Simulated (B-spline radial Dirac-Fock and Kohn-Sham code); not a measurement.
## 2p3/2 emission of Fm⁺

System: Fm⁺ in the configuration [Rn] 5f12 7s1.

Input of the calculation (task.json; shells as n, l, electrons):

```json
{"items": [{
  "Z": 100,
  "q": 1,
  "cfg": [[1, 0, 2], [2, 0, 2], [2, 1, 6], [3, 0, 2], [3, 1, 6], [3, 2, 10], [4, 0, 2], [4, 1, 6], [4, 2, 10], [4, 3, 14], [5, 0, 2], [5, 1, 6], [5, 2, 10], [5, 3, 12], [6, 0, 2], [6, 1, 6], [7, 0, 1]],
  "A": 257,
  "rrms": 5.8852,
  "do": ["binding", "quiet", "decay"],
  "holes": ["K", "L1", "L2", "L3", "M1", "M2", "M3", "M4", "M5", "N1", "N2", "N3", "N4", "N5", "N6", "N7"]
}]}
```

Run with: `python xray_run.py task.json out`

Level of theory: a relativistic independent-particle model: LDA orbitals of the hole state, radiative multipoles to third order, Auger rates from the Coulomb interaction with a continuum orbital, Dirac-Fock energies; a radial finite-basis atomic code.

```
        line  multipole  energy (eV)  width (meV)  share (%)
  Lℓ (L3-M1)         E1      13651.7          269       5.09
       L3-M2         E2      14081.3         3.59     0.0681
       L3-M3         E2      15451.3         3.32     0.0629
 Lα2 (L3-M4)         E1      16111.9          397       7.51
 Lα1 (L3-M5)         E1      16372.2         3480       65.9
 Lβ6 (L3-N1)         E1      18907.8         69.8       1.32
Lβ15 (L3-N4)         E1      19795.0         82.0       1.55
 Lβ2 (L3-N5)         E1      19861.6          761       14.4
       L3-N6         E2            –         1.45     0.0274
       L3-N7         E2            –         7.90      0.150
 Lβ7 (L3-O1)         E1      20409.4         19.2      0.363
       L3-O4         E1      20712.2         17.4      0.330
 Lβ5 (L3-O5)         E1      20726.5          162       3.06
       L3-P1         E1            –         3.84     0.0728
```

The listed lines hold 99.9 % of the radiative rate. A dash stands for an energy that rests on an unreliable hole state. The radiative width is 5.28 eV in the length form and 5.36 eV in the velocity form; the two differ because the transition energies are not eigenvalue differences of the potential that gave the orbitals.
